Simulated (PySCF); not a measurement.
# The 14-electron isoelectronic series, non-relativistic

Calculated with PySCF 2.14 from differences of total energies of unrestricted determinants, without spin-orbit coupling. Each ion has its own even-tempered basis scaled to its charge (16s10p4d4f for the first); frozen: 1s2. Ionisation energies in eV.

```json
{"ion": "Pu(80+)", "configuration": "[Ne] 3s2 3p2 (3P)", "UHF": "10599.4", "MP2 (outer shells)": "10599.0", "CCSD (outer shells)": "10598.2", "CCSD(T) (outer shells)": "10598.2", "LDA": "10600.9", "PBE": "10602.4", "PBE0": "10602.0", "NIST (with spin-orbit, Breit and QED)": "12060 ± 150 (t)"}
{"ion": "Cf(84+)", "configuration": "[Ne] 3s2 3p2 (3P)", "UHF": "11637.2", "MP2 (outer shells)": "11636.9", "CCSD (outer shells)": "11636.0", "CCSD(T) (outer shells)": "11636.0", "LDA": "11638.7", "PBE": "11640.3", "PBE0": "11639.9", "NIST (with spin-orbit, Breit and QED)": "13450 ± 200 (t)"}
{"ion": "Fm(86+)", "configuration": "[Ne] 3s2 3p2 (3P)", "UHF": "12174.2", "MP2 (outer shells)": "12173.7", "CCSD (outer shells)": "12172.9", "CCSD(T) (outer shells)": "12172.8", "LDA": "12175.6", "PBE": "12177.3", "PBE0": "12176.9", "NIST (with spin-orbit, Breit and QED)": "14180 ± 240 (t)"}
{"ion": "No(88+)", "configuration": "[Ne] 3s2 3p2 (3P)", "UHF": "12723.4", "MP2 (outer shells)": "12722.8", "CCSD (outer shells)": "12721.9", "CCSD(T) (outer shells)": "12721.9", "LDA": "12724.8", "PBE": "12726.6", "PBE0": "12726.1", "NIST (with spin-orbit, Breit and QED)": "15000 ± 300 (t)"}
{"ion": "Rf(90+)", "configuration": "[Ne] 3s2 3p2 (3P)", "UHF": "13284.5", "MP2 (outer shells)": "13283.9", "CCSD (outer shells)": "13282.9", "CCSD(T) (outer shells)": "13282.9", "LDA": "13285.9", "PBE": "13287.7", "PBE0": "13287.3", "NIST (with spin-orbit, Breit and QED)": "15800 ± 300 (t)"}
{"ion": "Sg(92+)", "configuration": "[Ne] 3s2 3p2 (3P)", "UHF": "13857.8", "MP2 (outer shells)": "13857.3", "CCSD (outer shells)": "13856.4", "CCSD(T) (outer shells)": "13856.4", "LDA": "13859.3", "PBE": "13861.1", "PBE0": "13860.7", "NIST (with spin-orbit, Breit and QED)": "16600 ± 400 (t)"}
{"ion": "Hs(94+)", "configuration": "[Ne] 3s2 3p2 (3P)", "UHF": "14443.4", "MP2 (outer shells)": "14442.8", "CCSD (outer shells)": "14441.9", "CCSD(T) (outer shells)": "14441.8", "LDA": "14444.9", "PBE": "14446.7", "PBE0": "14446.3", "NIST (with spin-orbit, Breit and QED)": "17500 ± 400 (t)"}
{"ion": "Ds(96+)", "configuration": "[Ne] 3s2 3p2 (3P)", "UHF": "15040.8", "MP2 (outer shells)": "15040.1", "CCSD (outer shells)": "15039.1", "CCSD(T) (outer shells)": "15039.1", "LDA": "15042.2", "PBE": "15044.2", "PBE0": "15043.7", "NIST (with spin-orbit, Breit and QED)": "18400 ± 400 (t)"}
```

Question: Interpolate the row of Cm(82+).

Answer: configuration [Ne] 3s2 3p2 (3P); UHF 11112.2; MP2 (outer shells) 11111.7; CCSD (outer shells) 11110.9; CCSD(T) (outer shells) 11110.9; LDA 11113.7; PBE 11115.2; PBE0 11114.8; NIST (with spin-orbit, Breit and QED) 12740 ± 170 (t).

Each ion has its own basis, so a series isn't perfectly smooth.

NIST values marked (s) are semi-empirical, (t) theoretical. Open shells are high-spin determinants of the terms that Hund's rules give.

All relativistic terms are absent from the calculated values; where these lie close to NIST, scalar and spin-orbit shifts of opposite sign can cancel.
